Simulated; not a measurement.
Reaction: GeH3Br (bromogermane, SMILES [GeH3][Br]) → GeH2Br (SMILES [GeH2][Br], doublet) + H (doublet) (the Ge-H bond breaks)
Each species at its own B3LYP-D3(BJ)/def2-TZVP minimum.

Total energies in hartree. Open shells are spin-unrestricted; no spin-orbit coupling. Correlated methods leave the cores frozen (noble-gas shells, and filled d and f shells in the p block). No relativity. For partners of very few electrons the exact lower level stands in for a higher one. Spin-orbit terms, left out, reach several kcal/mol for Br and I, and more for heavier atoms.

| species | HF/cc-pVTZ | CCSD(T)/cc-pVTZ | HF/cc-pVQZ | CCSD(T)/cc-pVQZ | CCSDT(Q)/cc-pVTZ |
|---|---|---|---|---|---|
| 1: GeH3Br (bromogermane, SMILES [GeH3][Br]) | -4649.65433 | -4649.98567 | -4649.66130 | -4650.01959 | -4649.98704 |
| 2: GeH2Br (SMILES [GeH2][Br], doublet) | -4649.04540 | -4649.34793 | -4649.05203 | -4649.38026 | -4649.34945 |
| 3: H (doublet) | -0.49981 | -0.49981 | -0.49995 | -0.49995 | -0.49981 |

Q: Work out the bond dissociation energy (electronic) in kcal/mol: take Hartree-Fock from cc-pVQZ, extrapolate the CCSD(T) correlation energy as X^-3 (X = 3, 4), and add CCSDT(Q) - CCSD(T) in cc-pVTZ. 1 hartree = 627.51 kcal/mol.

A: 
Species 1: correlation (64·(-0.35829) - 27·(-0.33134))/37 = -0.37796; step -0.00137; E1 = -4649.66130 + (-0.37796) + (-0.00137) = -4650.04063
Species 2: correlation (64·(-0.32823) - 27·(-0.30253))/37 = -0.34698; step -0.00152; E2 = -4649.05203 + (-0.34698) + (-0.00152) = -4649.40053
Species 3: correlation (64·(0.00000) - 27·(0.00000))/37 = 0.00000; step +0.00000; E3 = -0.49995 + (0.00000) + (+0.00000) = -0.49995
-1·E1 +1·E2 +1·E3 = 0.14015 hartree = 87.9 kcal/mol.
